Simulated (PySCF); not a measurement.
Someone meant to run PySCF with SCAN/STO-3G on Cl4Te, charge -1, doublet, geometry from GFN2-xTB (a state made from the parent by changing its charge; the spin is typed, not shown lowest) (all electrons, no relativity) (in this run its highest filled SCF level lies above zero, so its values depend strongly on the basis, on diffuse functions most of all).

PySCF was given this input:
```python
from pyscf import gto, scf, dft

mol = gto.M(
    atom='''
Te    0.00024344   -0.00520567    0.19683257
Cl    1.52359952   -1.93354330   -0.20364566
Cl    1.93806377    1.52729837   -0.11262876
Cl   -1.52397184    1.94150491   -0.09739239
Cl   -1.93843609   -1.51933676   -0.18840929
''',
    basis='sto-g',
    charge=-1,
    spin=1,
    verbose=4,
)

mf = dft.UKS(mol)
mf.xc = 'scan'
mf.kernel()
mf.analyze()
```

The log (banner, timings and long lists left out):

```
Traceback (most recent call last):
  File "site-packages/pyscf/gto/basis/__init__.py", line 695, in load
  File "site-packages/basis_set_exchange/api.py", line 213, in get_basis
  File "site-packages/basis_set_exchange/api.py", line 84, in _get_basis_metadata
KeyError: 'Basis set sto-g does not exist'

During handling of the above exception, another exception occurred:

Traceback (most recent call last):
  File "input.py", line 3, in <module>
  File "site-packages/pyscf/gto/mole.py", line 119, in M
  File "site-packages/pyscf/gto/mole.py", line 2563, in build
  File "site-packages/pyscf/gto/mole.py", line 458, in format_basis
  File "site-packages/pyscf/gto/mole.py", line 493, in converter
  File "site-packages/pyscf/gto/mole.py", line 486, in load
  File "site-packages/pyscf/gto/basis/__init__.py", line 698, in load
pyscf.lib.exceptions.BasisNotFoundError: sto-g
```

Question: What went wrong, and how is it mended?

Answer: The basis name is misspelt as sto-g. The program stops before any SCF cycle: `pyscf.lib.exceptions.BasisNotFoundError: sto-g`. Mend: type STO-3G.
```diff
 ''',
-    basis='sto-g',
+    basis='sto-3g',
     charge=-1,
```
The mended run converges to -8370.79091 Eh.
